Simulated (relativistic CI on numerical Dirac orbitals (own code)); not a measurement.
One change at a time: No⁶⁴⁺

Base calculation: Dirac-Coulomb-Breit CI, separate exchange-only KLI orbitals for each configuration, a model potential for QED, unscaled Slater integrals.

Configurations in the expansion (outside the closed core [Ar] 3d10): 4s²4p⁶4d², 4s²4p⁶4d4f, 4s²4p⁵4d³, 4s²4p⁵4d²4f, 4s4p⁶4d³, 4s4p⁶4d²4f, 4s²4p⁶4f5s, 4s²4p⁶4d5s, 4s²4p⁶4d5p, 4s²4p⁶4f², 4s²4p⁵4f³, 4s4p⁶4f³, 4s²4p⁶4f5p, 4s²4p⁵4f²5p, 4s4p⁶4f²5p. Double excitations out of closed p, d and f shells are left out; levels of such configurations are missing from the list, as are those of other unlisted configurations, and high levels can miss mixing partners.

Variants: (1) P86 correlation estimate; (2) QED terms removed; (3) non-relativistic limit. Shifts of the energy above 4s²4p⁶4d² ³F2, in eV, for the lowest level and the first level of each name with at least 55 % of one term (blank where a level changes its place among those of its configuration and J or its character, or is not in the variant):

```
          Level     Base    Δ(1)    Δ(2)      Δ(3)
  4s²4p⁶4d² ³F2    0.000   0.000   0.000     0.000
  4s²4p⁶4d² ³P0   14.873  -0.001  -0.001    -6.671
  4s²4p⁶4d² ³F3   99.020  +0.001  -0.203   -99.020
  4s²4p⁶4d² ³P1  107.899   0.000  -0.201   -99.697
  4s²4p⁶4d² ¹G4  108.010  +0.001  -0.203          
  4s²4p⁶4d² ³F4  203.116  +0.001  -0.405          
  4s²4p⁶4d² ¹S0  223.746  -0.003  -0.405  -192.217
4s²4p⁶4d4f ³H°4  412.739  +2.114  +0.058          
 4s²4p⁵4d³ ³P°1  472.266  +0.240  +0.774          
 4s²4p⁵4d³ ³I°7  472.862  +0.238  +0.777  -220.287
```

At this charge energies of transitions that change n are usually good to better than 1 %, and those within a shell (Δn = 0) to a few per cent.

Ionisation energy from the two ground configurations alone: base 4413.07 eV; P86 correlation estimate 4415.15 eV. The NIST ASD value (theoretical) is 4413 eV.

LS names give the leading component of a level, which can be under half, so a name can repeat, a term be missing and a line seem to break the LS rules.

Timing: 4 timed runs behind this took 0.58 to 0.96 s of wall time each, on one thread of Intel Xeon 6975P-C (Granite Rapids). The hosts were shared with other jobs.
